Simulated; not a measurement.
`[CH3][GeH2][O]C=O` → `COC=O` + `[GeH2]`  (germylene formation by 1,1-elimination)

Program: an electronic-structure code. Geometries: PBE0-D4/def2-TZVP. ΔE: electronic, gas phase. CCSD(T)/CBS adds triple-zeta CCSD(T) − MP2 to the extrapolated MP2 energy (def2 sets, frozen cores). Functionals use def2-TZVPP. For Ge outer-core shells are correlated without core-valence functions, which leaves a few kJ/mol of doubt a bond. Scalar relativity is left out up to krypton. One conformer a species, not always the lowest.

```
             level  ΔE (eV)
           ωB97X-V     2.97
      MP2/def2-SVP     3.05
SCS-MP2/def2-TZVPP     3.06
CCSD(T)/def2-TZVPP     3.02
```

Q: What does CCSD(T)/CBS give? (An estimate is asked.)

A: the program gave: +2.97 eV. The listed levels differ from it by 0.00, 0.08, 0.09, 0.05 eV.

Largest T1 diagnostic among the species: 0.015.

From BLYP to BHLYP (50 % exact exchange), in def2-TZVPP and without D4, ΔE moves by +0.32 eV. Leaving LDA and LC-ωPBE aside and taking each functional with its dispersion term where it has one, the values, not all of them listed here, spread over 0.54 eV, from BLYP-D4 to PBE-QIDH. LDA lies +0.40 eV from PBE without D4. In def2-TZVPP, CCSD(T) changes the Hartree–Fock value by +0.39 eV (the triples alone add +0.06 eV) and MP2 changes it by +0.63 eV.

CCSD(T)/CBS has its own doubt, a few kJ/mol and more with outer-core shells, so smaller differences from it don't rank the levels.

Wall times of runs on species here (3 to 11 atoms): BLYP-D4/def2-TZVPP single point (3 runs), 0.45 to 2.5 s each; CCSD(T)/def2-SVP single point (3 runs), 0.55 to 13 s each; PBE0-D4/def2-TZVP relaxation (3 runs), 2.7 to 60 s each; PBE0-D4/def2-TZVP vibrational analysis (3 runs), 3 s to 3.5 min each. They ran on 2 to 4 threads of Arm Neoverse V1 (where recorded). Some hosts were shared with other jobs. The program was a development build.
